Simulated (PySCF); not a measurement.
## From a computed spectrum to the compound

A species of 5 atoms with charge 0 has these harmonic modes (PBE0, small Gaussian bases with core potentials, PySCF 2.14.0):

| cm⁻¹ | km/mol | symmetry |
| --- | --- | --- |
| 76 | 11.2 | πu |
| 76 | 11.2 | πu |
| 174 | 0.0 | πg |
| 174 | 0.0 | πg |
| 285 | 5.0 | πu |
| 285 | 5.0 | πu |
| 468 | 0.0 | σg+ |
| 523 | 76.3 | σu+ |
| 2205 | 646.8 | σu+ |
| 2216 | 0.0 | σg+ |

Problem. Which species is it, and in which structure?

Solution. Hg(NC)2 (singlet):
```xyz
5

Hg    0.0000    0.0000    0.0000
N     1.9553    0.0000    0.0000
C     3.1347    0.0000    0.0000
N    -1.9553    0.0000    0.0000
C    -3.1347    0.0000    0.0000
```
Ideal gas at 298.15 K and 1 bar: S = 321.6 J/(mol K), Cp = 86.1 J/(mol K), H − H(0 K) = 19.5 kJ/mol (rigid rotor, harmonic modes, spin degeneracy alone). 
 The answer isn't unique; the calculation gave this one.

Run time: the PySCF run behind this (5 atoms in its input) took 30 s of wall time on 2 threads of Intel Xeon Platinum 8259CL (Skylake/Cascade Lake). The host was shared, so the time is rough.
